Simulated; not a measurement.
The numbers below are computed, except where a source is named.
Question: These are the eigenvalues of the occupied orbitals of an atom or ion with whole-number occupations (hartree). Code: a radial shooting solver on a logarithmic mesh with Libxc functionals. Model: scalar-relativistic Kohn-Sham, LB94 model potential, spin-polarised, spherical densities, finite nucleus; Fermi nuclear charge, rms radius of each element as measured or else 0.836 A^(1/3) + 0.57 fm.

| orbital | eigenvalue |
|---|---|
| 1s down | -6429.000 |
| 1s up | -6429.000 |
| 2s down | -1295.274 |
| 2s up | -1295.271 |
| 2p down | -1000.505 |
| 2p up | -1000.503 |
| 3s up | -351.7987 |
| 3s down | -351.7814 |
| 3p up | -272.7495 |
| 3p down | -272.7241 |
| 3d up | -220.8697 |
| 3d down | -220.8524 |
| 4s up | -106.1331 |
| 4s down | -106.0864 |
| 4p up | -80.54970 |
| 4p down | -80.52330 |
| 4d up | -60.80021 |
| 4d down | -60.77666 |
| 4f up | -41.93597 |
| 4f down | -41.89714 |
| 5s up | -34.27740 |
| 5s down | -34.24260 |
| 5p up | -25.70153 |
| 5p down | -25.62231 |
| 5d up | -18.51677 |
| 5d down | -18.40511 |
| 6s up | -13.42260 |
| 6s down | -13.26932 |
| 5f up | -11.76064 |
| 5f down | -11.62712 |
| 6p up | -10.69089 |
| 6p down | -10.56627 |

Which element is it, and in what charge state? The configuration may be excited. Open shells, if any, are filled with parallel spins first.

Answer: Z = 108, hassium, charge +14: Hs14+ in [Rn] 5f8. The list shows which subshells hold electrons but not how many an open one holds; the 1s level, -6429 hartree, gives Z - s = 113.4 by -(Z - s)^2/2, which with screening and relativity narrows Z to a few neighbours, and the depths of the outer levels then fix element, charge and occupations together.

Cost: the run behind this needed 0.24 s of wall time on one thread (processor not recorded).
